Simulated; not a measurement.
Relaxation of H8O3Si3 (intended: SMILES O[SiH2][Si@H](O)O[SiH3]; every atom displaced at random, sigma 0.10 A). Method: B3LYP (VWN5)/def2-TZVP, restricted.

Input:
```yaml
crystal:
  periodic: [false, false, false]
  atoms:
    - { symbol: O, position_ang: [-1.2994, 1.5641, 1.4154] }
    - { symbol: Si, position_ang: [-1.8333, 0.0303, 0.3267] }
    - { symbol: Si, position_ang: [-0.149, -0.5245, -0.9275] }
    - { symbol: O, position_ang: [-0.4414, -1.7797, -1.9611] }
    - { symbol: O, position_ang: [1.1282, -1.0421, 0.244] }
    - { symbol: Si, position_ang: [2.1435, 0.2554, 0.5399] }
    - { symbol: H, position_ang: [-1.0899, 0.8546, 2.025] }
    - { symbol: H, position_ang: [-2.4095, -0.8394, 1.0611] }
    - { symbol: H, position_ang: [-2.9095, 0.6829, -0.7103] }
    - { symbol: H, position_ang: [0.3015, 0.5128, -1.6279] }
    - { symbol: H, position_ang: [-1.1625, -1.3528, -2.5754] }
    - { symbol: H, position_ang: [1.3651, 1.4232, 1.3127] }
    - { symbol: H, position_ang: [3.2521, -0.3016, 1.5736] }
    - { symbol: H, position_ang: [3.1041, 0.5168, -0.696] }
basis:
  gaussian: { orbitals: def2-TZVP }
hamiltonian:
  xc: b3lyp5
magnetization:
  spin_polarized: false
relax:
  f_tol: 0.004
  max_steps: 150
  escape_saddle: false
```

Output:

```
[...]
relax step  20: F+E_penalty+E_count = -29906.86767649 eV  Δ(F+E_penalty+E_count) = -8.707e-6 eV  max|allowed force component| = 3.707e-3 eV/Å  Δτ_max = 0.0071 Å  (24 SCF iters, accepted)
these checks for a lower state are left out or cut short: starts, cluster_reference, orbital_swaps, neighbouring_geometries, increment
integrals: 0.23 GiB planned
1588 factors; their error is unknown
mean field: 1.80 GiB planned
mean field evaluation 160: about -29906.8677 eV, gradient 3.7e-3 eV
mean field -29906.86768514 eV, -1099.0571158260 hartree, gradient 1.1e-5 eV, S^2 0.000000; 0 other end points of the search recorded, 0 dependent functions left out
the calculation of the forces begins
reference -29906.86802600 eV, -1099.0571283524 hartree; 37, 37 occupied and 215, 215 virtual orbitals, 1588 factors
relax step  21: F+E_penalty+E_count = -29906.86768514 eV  Δ(F+E_penalty+E_count) = -8.654e-6 eV  max|allowed force component| = 7.912e-3 eV/Å  Δτ_max = 0.0125 Å  (31 SCF iters, accepted)
these checks for a lower state are left out or cut short: starts, cluster_reference, orbital_swaps, neighbouring_geometries, increment
integrals: 0.23 GiB planned
1588 factors; their error is unknown
mean field: 1.80 GiB planned
mean field -29906.86769731 eV, -1099.0571162733 hartree, gradient 1.1e-5 eV, S^2 0.000000; 0 other end points of the search recorded, 0 dependent functions left out
the calculation of the forces begins
reference -29906.86803819 eV, -1099.0571288003 hartree; 37, 37 occupied and 215, 215 virtual orbitals, 1588 factors
relax step  22: F+E_penalty+E_count = -29906.86769731 eV  Δ(F+E_penalty+E_count) = -1.217e-5 eV  max|allowed force component| = 8.903e-3 eV/Å  Δτ_max = 0.0143 Å  (32 SCF iters, accepted)
these checks for a lower state are left out or cut short: starts, cluster_reference, orbital_swaps, neighbouring_geometries, increment
integrals: 0.23 GiB planned
1588 factors; their error is unknown
mean field: 1.80 GiB planned
mean field -29906.86771250 eV, -1099.0571168315 hartree, gradient 1.1e-5 eV, S^2 0.000000; 0 other end points of the search recorded, 0 dependent functions left out
the calculation of the forces begins
reference -29906.86805337 eV, -1099.0571293582 hartree; 37, 37 occupied and 215, 215 virtual orbitals, 1588 factors
relax step  23: F+E_penalty+E_count = -29906.86771250 eV  Δ(F+E_penalty+E_count) = -1.519e-5 eV  max|allowed force component| = 8.440e-3 eV/Å  Δτ_max = 0.0176 Å  (32 SCF iters, accepted)
these checks for a lower state are left out or cut short: starts, cluster_reference, orbital_swaps, neighbouring_geometries, increment
integrals: 0.23 GiB planned
1588 factors; their error is unknown
mean field: 1.80 GiB planned
mean field -29906.86772413 eV, -1099.0571172586 hartree, gradient 1.1e-5 eV, S^2 0.000000; 0 other end points of the search recorded, 0 dependent functions left out
the calculation of the forces begins
reference -29906.86806498 eV, -1099.0571297846 hartree; 37, 37 occupied and 215, 215 virtual orbitals, 1588 factors
relax step  24: F+E_penalty+E_count = -29906.86772413 eV  Δ(F+E_penalty+E_count) = -1.162e-5 eV  max|allowed force component| = 8.883e-3 eV/Å  Δτ_max = 0.0126 Å  (33 SCF iters, accepted)
these checks for a lower state are left out or cut short: starts, cluster_reference, orbital_swaps, neighbouring_geometries, increment
integrals: 0.23 GiB planned
1588 factors; their error is unknown
mean field: 1.80 GiB planned
mean field -29906.86773590 eV, -1099.0571176912 hartree, gradient 1.1e-5 eV, S^2 0.000000; 0 other end points of the search recorded, 0 dependent functions left out
the calculation of the forces begins
reference -29906.86807669 eV, -1099.0571302152 hartree; 37, 37 occupied and 215, 215 virtual orbitals, 1588 factors
relax step  25: F+E_penalty+E_count = -29906.86773590 eV  Δ(F+E_penalty+E_count) = -1.177e-5 eV  max|allowed force component| = 9.478e-3 eV/Å  Δτ_max = 0.0114 Å  (33 SCF iters, accepted)
these checks for a lower state are left out or cut short: starts, cluster_reference, orbital_swaps, neighbouring_geometries, increment
integrals: 0.23 GiB planned
1588 factors; their error is unknown
mean field: 1.80 GiB planned
mean field evaluation 192: about -29906.7844 eV, gradient 4.5e-4 eV
mean field -29906.86774754 eV, -1099.0571181192 hartree, gradient 1.1e-5 eV, S^2 0.000000; 0 other end points of the search recorded, 0 dependent functions left out
the calculation of the forces begins
reference -29906.86808829 eV, -1099.0571306415 hartree; 37, 37 occupied and 215, 215 virtual orbitals, 1588 factors
relax step  26: F+E_penalty+E_count = -29906.86774754 eV  Δ(F+E_penalty+E_count) = -1.164e-5 eV  max|allowed force component| = 9.309e-3 eV/Å  Δτ_max = 0.0093 Å  (33 SCF iters, accepted)
these checks for a lower state are left out or cut short: starts, cluster_reference, orbital_swaps, neighbouring_geometries, increment
integrals: 0.23 GiB planned
1588 factors; their error is unknown
mean field: 1.80 GiB planned
mean field -29906.86775684 eV, -1099.0571184608 hartree, gradient 1.1e-5 eV, S^2 0.000000; 0 other end points of the search recorded, 0 dependent functions left out
the calculation of the forces begins
reference -29906.86809751 eV, -1099.0571309802 hartree; 37, 37 occupied and 215, 215 virtual orbitals, 1588 factors
relax step  27: F+E_penalty+E_count = -29906.86775684 eV  Δ(F+E_penalty+E_count) = -9.296e-6 eV  max|allowed force component| = 6.514e-3 eV/Å  Δτ_max = 0.0131 Å  (33 SCF iters, accepted)
these checks for a lower state are left out or cut short: starts, cluster_reference, orbital_swaps, neighbouring_geometries, increment
integrals: 0.23 GiB planned
1588 factors; their error is unknown
mean field: 1.80 GiB planned
mean field -29906.86775934 eV, -1099.0571185527 hartree, gradient 1.1e-5 eV, S^2 0.000000; 0 other end points of the search recorded, 0 dependent functions left out
the calculation of the forces begins
reference -29906.86809996 eV, -1099.0571310703 hartree; 37, 37 occupied and 215, 215 virtual orbitals, 1588 factors
relax step  28: F+E_penalty+E_count = -29906.86775934 eV  Δ(F+E_penalty+E_count) = -2.500e-6 eV  max|allowed force component| = 7.610e-3 eV/Å  Δτ_max = 0.0101 Å  (32 SCF iters, accepted)
these checks for a lower state are left out or cut short: starts, cluster_reference, orbital_swaps, neighbouring_geometries, increment
integrals: 0.23 GiB planned
1588 factors; their error is unknown
mean field: 1.80 GiB planned
mean field -29906.86776122 eV, -1099.0571186217 hartree, gradient 1.3e-5 eV, S^2 0.000000; 0 other end points of the search recorded, 0 dependent functions left out
the calculation of the forces begins
reference -29906.86810183 eV, -1099.0571311388 hartree; 37, 37 occupied and 215, 215 virtual orbitals, 1588 factors
relax step  29: F+E_penalty+E_count = -29906.86776122 eV  Δ(F+E_penalty+E_count) = -1.879e-6 eV  max|allowed force component| = 3.739e-3 eV/Å  Δτ_max = 0.0016 Å  (22 SCF iters, accepted)
integrals: 0.23 GiB planned
1588 factors; their error is unknown
mean field: 1.80 GiB planned
mean field evaluation 224: about -29906.7767 eV, gradient 2.1e0 eV
mean field -29906.86776122 eV, -1099.0571186217 hartree, gradient 1.3e-5 eV, S^2 0.000000; 1 other end points of the search recorded, 0 dependent functions left out
the calculation of the forces begins
reference -29906.86810183 eV, -1099.0571311388 hartree; 37, 37 occupied and 215, 215 virtual orbitals, 1588 factors
Total energy: -29906.86810183 eV, -1099.0571311388 hartree
Atom 0 at    -2.172201     1.518799     1.313345 Å, force     0.000446    -0.000249     0.000027 eV/Å
Atom 1 at    -2.295822     0.172433     0.346745 Å, force    -0.002421     0.001502     0.000083 eV/Å
Atom 2 at    -0.310277    -0.188061    -0.868091 Å, force     0.002962     0.000070     0.003462 eV/Å
Atom 3 at    -0.418681    -1.705318    -1.512049 Å, force     0.001625     0.000554    -0.001054 eV/Å
Atom 4 at     0.943802    -0.053247     0.190062 Å, force    -0.003739    -0.001260    -0.003071 eV/Å
Atom 5 at     2.550886     0.080898     0.487307 Å, force     0.000764     0.000655     0.000476 eV/Å
Atom 6 at    -1.444578     1.554143     1.939845 Å, force     0.000001    -0.000136    -0.000040 eV/Å
Atom 7 at    -2.605319    -1.043536     1.146998 Å, force     0.001250    -0.000444    -0.000028 eV/Å
Atom 8 at    -3.434935     0.445688    -0.558960 Å, force     0.000001     0.000314    -0.000494 eV/Å
Atom 9 at    -0.051704     0.781780    -1.968257 Å, force    -0.000539     0.000175     0.000158 eV/Å
Atom 10 at     0.126063    -1.936438    -2.269247 Å, force    -0.000964    -0.001160     0.000347 eV/Å
Atom 11 at     2.737777     0.904437     1.702831 Å, force     0.000114     0.000293     0.000863 eV/Å
Atom 12 at     3.138462    -1.260697     0.707178 Å, force     0.000270    -0.000462     0.000030 eV/Å
Atom 13 at     3.236528     0.729119    -0.657507 Å, force     0.000231     0.000148    -0.000759 eV/Å
Dipole moment:     0.418940    -0.074505    -0.127317 e Å
```

Vibrations at the relaxed geometry, end of the output:

```
Atom 6 at    -1.444578     1.554143     1.939844 Å, force     0.000009    -0.000174    -0.000072 eV/Å
Atom 7 at    -2.605319    -1.043536     1.146998 Å, force     0.001220    -0.000453    -0.000005 eV/Å
Atom 8 at    -3.434935     0.445688    -0.558960 Å, force    -0.000013     0.000286    -0.000485 eV/Å
Atom 9 at    -0.051704     0.781780    -1.968257 Å, force    -0.000480     0.000159     0.000163 eV/Å
Atom 10 at     0.126063    -1.936438    -2.269247 Å, force    -0.000855    -0.001161     0.000343 eV/Å
Atom 11 at     2.737777     0.904437     1.702831 Å, force     0.000043     0.000323     0.000878 eV/Å
Atom 12 at     3.138462    -1.260698     0.707178 Å, force     0.000168    -0.000499    -0.000017 eV/Å
Atom 13 at     3.236528     0.729120    -0.657507 Å, force     0.000259     0.000181    -0.000762 eV/Å
Dipole moment:     0.418945    -0.074504    -0.127322 e Å
Vibrations: 23.95 32.07 45.35 56.29 92.46 189.51 202.73 232.86 251.74 323.21 411.61 516.35 598.81 711.89 732.80 737.68 742.00 817.60 839.89 841.42 882.57 900.99 931.53 959.60 965.09 969.23 997.30 1100.66 2172.27 2187.45 2217.83 2231.19 2233.56 2236.57 3854.38 3860.82 cm⁻¹, zero-point energy 2.299984 eV
```

Outcome: the intended bonds are there; minimum. Bonds are judged by distance (1.2 times the sum of covalent radii, 1.32 for bridging hydrogen, 1.5 where pieces are held stiffly; atoms across a flat four-ring of two O, N, S or halogen bridges, and doubly bridged s-block atoms, are not joined).
